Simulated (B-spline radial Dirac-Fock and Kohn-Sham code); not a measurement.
## Widths and yields of inner-shell holes in I⁷⁺

System: I⁷⁺, configuration 1s2 2s2 2p6 3s2 3p6 3d10 4s2 4p6 4d10, inside a Watson sphere of charge -7 and radius 2.7 Å (a model of the Madelung potential; inside it an electron's potential energy is raised by 37.3 eV).

Input of the calculation (task.json; shells as n, l, electrons):

```json
{"items": [{
  "Z": 53,
  "q": 7,
  "cfg": [[1, 0, 2], [2, 0, 2], [2, 1, 6], [3, 0, 2], [3, 1, 6], [3, 2, 10], [4, 0, 2], [4, 1, 6], [4, 2, 10]],
  "A": 127,
  "rrms": 4.75,
  "watson": [-7, 2.7],
  "do": ["binding", "quiet", "decay"],
  "holes": ["K", "L1", "L2", "L3", "M1", "M2", "M3", "M4", "M5", "N1", "N2", "N3", "N4", "N5"]
}]}
```

Launch: `python xray_run.py task.json out`

Method: independent-particle rates on relativistic LDA orbitals of the hole state (multipoles up to L = 3, Coulomb Auger matrix elements, transition energies from Dirac-Fock). Computed with a radial atomic solver.

Partial widths are in eV. Coster-Kronig decay leaves a hole in the same principal shell; its rates are the weakest part of the model, often 1.5 to 2.5 times too large and more for N holes. Holes without an open Auger channel, or with an unreliable SCF state, are not listed.

| hole | radiative | Auger | Coster-Kronig | total | fluorescence yield | lifetime (fs) |
| --- | --- | --- | --- | --- | --- | --- |
| K | 9.16 | 1.21 | 0 | 10.4 | 0.883 | 0.0634 |
| L1 | 0.150 | 1.45 | 1.67 | 3.27 | 0.0458 | 0.201 |
| L2 | 0.252 | 2.21 | 0.507 | 2.97 | 0.0851 | 0.222 |
| L3 | 0.239 | 2.49 | 0 | 2.73 | 0.0875 | 0.241 |
| M1 | 0.00365 | 0.416 | 5.59 | 6.01 | 0.000607 | 0.109 |
| M2 | 0.00397 | 0.481 | 3.97 | 4.46 | 0.000890 | 0.148 |
| M3 | 0.00391 | 0.507 | 3.90 | 4.41 | 0.000886 | 0.149 |
| M4 | 0.000234 | 0.612 | 0 | 0.613 | 0.000383 | 1.07 |
| M5 | 0.000202 | 0.624 | 0 | 0.625 | 0.000323 | 1.05 |
| N1 | 8.03e-05 | 0 | 0.778 | 0.778 | 0.000103 | 0.846 |
